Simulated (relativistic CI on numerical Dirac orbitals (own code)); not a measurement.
Calculated at this level of theory: Dirac-Coulomb-Breit CI, KLI orbitals optimised for each configuration, model QED, unscaled Slater integrals (own radial code, finite nucleus).

Configurations in the expansion (outside the closed core [Ar] 3d10): 4s²4p², 4s²4p4d, 4s4p³, 4s²4d², 4s²4p4f, 4p⁴, 4s4p²4d, 4s²4f², 4s4p²4f, 4s²4d4f, 4p²4d², 4s4p4d², 4p²4f², 4p³4d, 4s4p4d4f, 4p³4f, 4s²4d5s, 4s²4p5s, 4s4p4f², 4s²4f5s, 4s²4p5p, 4p²4d4f, 4s4p4d5s, 4p³5s, 4s²4p5d, 4s4p²5s, 4s4p4f5s, 4s²4p5f, 4s²4p5g, 4s²5s², 4s4p²5p, 4p²4d5s, 4s²4p6s, 4p²4f5s, 4s4p²5d, 4s²4p6p. Levels of other configurations are missing.

At this charge energies of transitions that change n are usually good to better than 1 %, and those within a shell (Δn = 0) to a few per cent.

Outline of the computed level scheme of Lv LXXXV. Lowest level of each configuration: 4s²4p² ³P0 at 0.00 eV; 4s4p³ ³P°2 at 1396.48 eV; 4s²4p4d ³F°2 at 1487.17 eV; 4s4p²4d ³D1 at 1709.83 eV; 4s²4p4f ³G3 at 2032.65 eV; 4s4p²4f ³F°2 at 2256.29 eV; 4p⁴ ³P2 at 2825.99 eV.

Some strong electric-dipole decays among the lowest 45 levels: 4s²4p4d ³D°1 → 4s²4p² ³P0 (9.2e+13 s⁻¹); 4s²4p4d ³P°0 → 4s²4p² ³P1 (6.6e+13 s⁻¹); 4s²4p4d ³P°1 → 4s²4p² ³P1 (6.1e+13 s⁻¹); 4s²4p4d ³F°3 → 4s²4p² ¹D2 (5.3e+13 s⁻¹); 4s4p³ ¹D°2 → 4s²4p² ¹D2 (5.2e+13 s⁻¹); 4s²4p4d ³D°2 → 4s²4p² ¹D2 (4.9e+13 s⁻¹); 4s4p³ ³S°1 → 4s²4p² ¹D2 (4.6e+13 s⁻¹); 4p⁴ ¹S0 → 4s4p³ ¹P°1 (3.9e+13 s⁻¹).

LS names give the leading component of a level, which can be under half, so a name can repeat, a term be missing and a line seem to break the LS rules.

Timing: the run behind this took 3.5 s of wall time on one thread (processor not recorded).
